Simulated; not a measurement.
Reaction 4 R1 + R2 → 3 P1 + P2 + P3, each structure at its B3LYP-D3(BJ)/def2-TZVP stationary point, reached from a drawn start (curvature not checked).
P1, CH4 (SMILES C) (charge 0, multiplicity 1):
```json
[
 {"atom": "C", "x (Å)": "0.0000", "y (Å)": "0.0000", "z (Å)": "0.0000"},
 {"atom": "H", "x (Å)": "0.6289", "y (Å)": "0.6289", "z (Å)": "0.6289"},
 {"atom": "H", "x (Å)": "-0.6289", "y (Å)": "-0.6289", "z (Å)": "0.6289"},
 {"atom": "H", "x (Å)": "0.6289", "y (Å)": "-0.6289", "z (Å)": "-0.6289"},
 {"atom": "H", "x (Å)": "-0.6289", "y (Å)": "0.6289", "z (Å)": "-0.6289"}
]
```
R1, H2 (SMILES [H][H]) (charge 0, multiplicity 1, Z-matrix in Å and degrees):
```
H
H 1 0.7440
```
P2, HF (SMILES F) (charge 0, multiplicity 1):
```xyz
2

F      0.0000     0.0000     0.4622
H      0.0000     0.0000    -0.4622
```
P3, SiH4 (SMILES [SiH4]) (charge 0, multiplicity 1, Z-matrix in Å and degrees):
```
Si
H 1 1.4803
H 1 1.4803 2 109.47
H 1 1.4803 2 109.47 3 120.00
H 1 1.4803 2 109.47 3 -120.00
```
R2: C3H9FSi (SMILES C[Si](C)(C)F), charge 0, multiplicity 1.

P less R. No zero-point or thermal terms.

Cores are frozen in the correlated methods. CBS(a, b) extrapolates the correlation energy as X⁻³ and adds the Hartree–Fock energy of set b.

Run with an electronic-structure code. Each number belongs to the level named beside it.

Problem. Predict the reaction energy from HF/cc-pV(T+d)Z.

Solution. -9 kJ/mol

Problem. What is the computed reaction energy (SCS-MP2/cc-pV(T+d)Z)?

Solution. 49 kJ/mol

Problem. Estimate the reaction energy that MP2/CBS(cc-pV(T+d)Z, cc-pV(Q+d)Z) + ΔCCSD(T)/cc-pV(T+d)Z returns for this input.

Solution. 56 kJ/mol
